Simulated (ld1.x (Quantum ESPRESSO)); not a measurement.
**iodine: what ld1.x (Quantum ESPRESSO) 7.5 does with a changed input**

Command:

```bash
ld1.x < I.in > I.out
```

Input:

```
&input
   title='I', zed=53., rel=1, dft='WC', iswitch=3, isic=1,
   config='[Kr] 4d10 5s2 5p4',
   nld=3, rlderiv=2.35, eminld=-6.0, emaxld=5.0, deld=0.02
 /
 &inputp
   pseudotype=3, tm=.true., lloc=-1, rcloc=1.30,
   nlcc=.true., new_core_ps=.true., rcore=1.30,
   file_pseudopw='I.UPF', file_wfcaegen='ae.wfc', file_wfcncgen='nc.wfc', file_beta='beta', file_chi='chi', file_wfcusgen='us.wfc'
 /
6
5S  1  0   2.00   0.00  1.35  1.80  0.0
5S  1  0   0.00  -1.60  1.35  1.80  0.0
5P  2  1   4.00   0.00  1.60  2.15  0.0
5P  2  1   0.00  -0.50  1.60  2.15  0.0
4D  3  2  10.00   0.00  1.10  1.30  0.0
4D  3  2   0.00  -2.80  1.10  1.30  0.0
 &test
   configts(1)='4d10 5s2 5p4'
 /
```

Output:

```
Program LD1 v.7.5

 %%%%%%%%%%%%%%%%%%%%%%%%%%%%%%%%%%%%%%%%%%%%%%%%%%%%%%%%%%%%%%%%%%%%%%%%%%%%%%
     Error in routine ld1_readin (1):
     SIC available with all-electron only
 %%%%%%%%%%%%%%%%%%%%%%%%%%%%%%%%%%%%%%%%%%%%%%%%%%%%%%%%%%%%%%%%%%%%%%%%%%%%%%

     stopping ...
```

**Question.** This input was made by a single change from one that runs to its end. What was changed?

**Answer.** The change: self-interaction correction asked for in a generation. The program refuses the input: "ld1_readin: SIC available with all-electron only".
